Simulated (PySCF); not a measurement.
Substituent effects on chemical shifts

Parent skeleton `[CH3:1][SiH2:2][SiH:3]([SiH3:4])[SiH2:5][CH:6]=[O:7]`; one hydrogen on atom 4 is replaced by X. Hydrogens on one atom are averaged.

- geometry from GFN2-xTB
- shielding tensors at PBE0/pcSseg-1 (GIAO)
- code: PySCF
- equivalent nuclei averaged, non-relativistic, no solvent, one computed conformer

δ = σ(ref) − σ, references computed at the same level: TMS for 13C (186.93 ppm), 29Si (349.16 ppm), 1H (31.72 ppm); 17O (336.08 ppm) against H2O.

Known members:
```tsv
X	C1	Si2	Si3	Si4	Si5	C6	O7	H(C1)	H(Si2)
Cl	-6.3	-70.2	-150.4	-35.4	-66.9	255.7	864.5	0.53	4.13
CH3	-6.4	-71.4	-146.3	-71.4	-57.8	258.2	922.8	0.30	4.12
NH2	-7.0	-73.3	-141.4	-46.3	-60.3	255.1	918.9	0.69	3.95
ethynyl	-6.3	-67.5	-137.5	-91.2	-62.2	255.5	936.9	0.48	4.14
```

Four more derivatives gave (δ, ppm):
```
compound    C1    Si2     Si3    Si4    Si5     C6     O7  H(C1)  H(Si2)
       1  -8.3  -70.5  -150.6  -61.9  -70.1  254.7  867.1   0.10    4.28
       2  -7.5  -73.3  -147.4  -30.7  -72.3  262.8  895.3   0.38    4.01
       3  -7.1  -70.0  -135.3  -83.6  -64.0  257.7  888.1   0.26    3.98
       4  -6.4  -70.3  -161.0   -4.0  -63.8  256.1  855.9   0.48    4.16
```

**Question.** Their substituents are F, OH, PH2, SH. Which is which?

**Answer.** 1: X = SH (C[SiH2][Si@H]([SiH2]S)[SiH2]C=O); 2: X = OH (C[SiH2][Si@H]([SiH2]O)[SiH2]C=O); 3: X = PH2 (C[SiH2][Si@H]([SiH2]P)[SiH2]C=O); 4: X = F (C[SiH2][Si@H]([SiH2]F)[SiH2]C=O).

Unscaled 17O shifts of doubly bonded oxygen tend to come out too high, by tens of ppm or more. Experimental scales use liquid or dissolved standards, which lie at an offset from isolated H2O (liquid H2O: subtract about 36 ppm).

Cost: 8 timed runs behind this (PBE0/pcSseg-1 NMR shielding; inputs of 19 to 22 atoms) took 44 to 62 s of wall time each (median 55 s), on one thread of Arm Neoverse V2. The hosts were shared with other jobs.
